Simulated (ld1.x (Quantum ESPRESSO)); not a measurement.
What one change does to a pseudopotential (Bk, TM semilocal)

```json
{"Element": "Bk", "Generator": "ld1.x (Quantum ESPRESSO) 7.5", "Type": "norm-conserving Troullier–Martins (semilocal form)", "Functional": "PBE", "Relativity": "scalar-relativistic", "Frozen core": "[Rn]", "Valence charge": "11", "Reference configuration": "5f9 6d0 7s2 7p0", "Partial waves": "7p (bound, empty): rc 4.20 bohr; 6d (bound, empty): rc 2.50 bohr; 5f (bound): rc 1.10 bohr; 7s (bound): rc 3.20 bohr", "Local potential": "the s channel", "Core correction": "a·sin(br)/r model core inside 0.65 bohr"}
```

Change: wave 7s (bound): rc 3.20 bohr becomes 7s (bound): rc 4.04 bohr.

Cutoffs: the cutoffs (Ry, on a coarse ladder) from which the occupation-weighted sum of valence levels, in a spherical-Bessel basis at the reference potential, stays within 10 and 1 mRy of its value at 400 Ry; they do not see the model core or the augmentation charge, which bear on the density cutoff. Errors are all-electron minus pseudo energies relative to the spin-unpolarised reference configuration.

What does the change do?

The potential gets neither clearly harder nor softer (180 Ry and 200 Ry → 180 Ry and 200 Ry); of the 7 tests that both files solve, the error grows in 3 and shrinks in 1 by more than 15 % and 0.3 meV (median size 88.9 → 114.0 meV); neither file shows a bound ghost at the reference potential, the only one tested. A semilocal file is local in each channel, so a ghost entry of none says nothing of the separable form that plane-wave codes build from it.

| quantity | base | changed |
| --- | --- | --- |
| cutoff, loose | 180 Ry | 180 Ry |
| cutoff, tight | 200 Ry | 200 Ry |
| bound ghosts | none | none |
| error for 5f9 6d0 7s1 7p0, meV [ΔE 6.52 eV] | -15 | -14 |
| error for 5f9 6d0 7s0 7p0, meV [ΔE 18.70 eV] | -89 | -114 |
| error for 5f8 6d0 7s0 7p0, meV [ΔE 43.31 eV] | -831 | -1002 |
| error for 5f7 6d0 7s0 7p0, meV [ΔE 82.92 eV] | -3425 | -3773 |
| error for 5f9 6d1 7s1 7p0, meV [ΔE 3.04 eV] | -9.7 | -4.7 |
| error for 5f9 6d0 7s1 7p1, meV [ΔE 3.19 eV] | -14 | -17 |
| error for 5f8 6d1 7s1 7p0, meV [ΔE 11.47 eV] | -274 | -268 |
| s: phases at 4.57 bohr within 0.05 rad from the reference energy up to (Ry; the scan ends near 5) | 0.9 | 0.6 |
| p: phases at 4.57 bohr within 0.05 rad from the reference energy up to (Ry; the scan ends near 5) | n/a | n/a |
| d: phases at 4.57 bohr within 0.05 rad from the reference energy up to (Ry; the scan ends near 5) | 3.2 | 3.2 |
| f: phases at 4.57 bohr within 0.05 rad from the reference energy up to (Ry; the scan ends near 5) | to the end of the scan | to the end of the scan |

Base: These tests converged, but a pseudo level misses the all-electron one widely, so the file describes the atom poorly there or has found another state: 5f7 6d0 7s0 7p0: 5f by 3.8 eV. Changed file: These tests converged, but a pseudo level misses the all-electron one widely, so the file describes the atom poorly there or has found another state: 5f7 6d0 7s0 7p0: 5f by 4.0 eV.

Time and hardware: of two timed runs behind this, the shorter took 1.9 s of wall time and the longer 2.8 s, on one thread (processor not recorded).
